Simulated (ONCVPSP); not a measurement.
How hard is this Sn (Z = 50) ONCV potential?

tin (Sn), optimised norm-conserving Vanderbilt (ONCV), made with ONCVPSP 4.0.1 (PBE, scalar-relativistic). Core [Kr] 4d10, reference 5s2 5p2. Waves: 5s: rc 2.15 bohr, ncon 4, nbas 7, qcut 2.5 1/bohr, 2 projectors, debl 2.4 Ha; 5p: rc 2.15 bohr, ncon 4, nbas 7, qcut 4.6 1/bohr, 2 projectors, debl 2.5 Ha; d scattering state at 0.39 Ha: rc 2.05 bohr, ncon 3, nbas 7, qcut 4.8 1/bohr, 3 projectors, debl 1.6 Ha. Local part: polynomial inside 1.90 bohr (lpopt 5, dvloc0 2 Ha). Core correction: none.

**Question.** For each optimised wave give the share of its norm inside rc, the residual kinetic energy above qcut (Ha) and the cutoffs (Ha) for errors of 10, 1, 0.1 and 0.01 mHa per electron.

**Answer.**

| wave | norm inside rc | residual KE | 10 mHa | 1 mHa | 0.1 mHa | 0.01 mHa |
| --- | --- | --- | --- | --- | --- | --- |
| 5s | 0.436 | 1.8e-02 | 4.0 | 20.6 | 25.9 | 32.0 |
| s projector 2 | 0.118 | 2.0e-01 | 9.6 | 24.0 | 29.9 | 33.7 |
| 5p | 0.194 | 7.4e-06 | 1.7 | 5.6 | 7.5 | 9.8 |
| p projector 2 | 0.134 | 2.9e-03 | 6.9 | 32.7 | 43.5 | 56.5 |
| d projector 1 | 0.104 | 3.3e-03 | 9.4 | 32.4 | 69.4 | not reached |
| d projector 2 | 0.232 | 5.0e-02 | 27.8 | 70.3 | not reached | not reached |
| d projector 3 | 0.159 | 1.7e-01 | 26.2 | 81.0 | not reached | not reached |

The occupied waves need 21 Ha and 26 Ha for 1 and 0.1 mHa. The cutoffs count occupied waves only; projector 3 of the d channel, the hardest unoccupied one, needs 81 Ha at the loose tolerance. Note: ghosts flagged at negative energy: d at -25.6 eV; GHOST(+) flagged for s at 108.3 eV. A true bound ghost makes a file unfit for plane-wave use.

The ONCVPSP run behind this took 2.9 s of wall time on one thread (processor not recorded).
